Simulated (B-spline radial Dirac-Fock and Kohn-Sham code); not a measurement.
Conversion-electron coefficients: Ra, 101 keV

Z = 88 (radium), transition energy 101 keV. Calculated with an atomic code on a B-spline grid, using a Dirac-Hartree-Slater potential of the neutral atom with a Latter tail (no hole, which puts coefficients of high multipoles low close above an edge), finite nucleus with surface currents. The K shell is not open to conversion at this energy. Subshells that would emit electrons below 1 keV are left out.

```csv
subshell,electron energy (keV),E1,E3,E4,M3,M5
L1,81.76,0.0417,4.36,63.7,217,13100
L2,82.52,0.0213,106,1570,32.1,2880
L3,85.56,0.0196,65.3,913,355,104000
M1,96.18,0.00957,1.47,23.5,66.8,5760
M2,96.51,0.00493,30.7,509,10.3,1180
M3,97.21,0.00478,19.1,283,110,42000
M4,97.75,0.000343,0.794,79.3,1.84,1180
M5,97.89,0.000384,1.10,73.7,1.37,6890
N1,99.79,0.00255,0.429,7.05,19.1,1790
N2,99.94,0.00128,8.39,143,2.88,349
N3,100.12,0.00123,5.14,77.3,30.2,12200
N4,100.36,9.75e-05,0.236,24.1,0.559,373
N5,100.40,0.000108,0.327,22.3,0.412,2160
N6,100.70,1.15e-06,0.000542,0.0267,0.00107,6.75
N7,100.70,1.39e-06,0.000319,0.0519,6.72e-05,10.3
total,,0.109,247,3860,862,198000
```

Task: For a pure E4 transition, what fraction of decays emits a photon?

Result: 1/(1 + α) = 0.000259 with the total α = 3860; the total includes the outer subshells that are not listed.
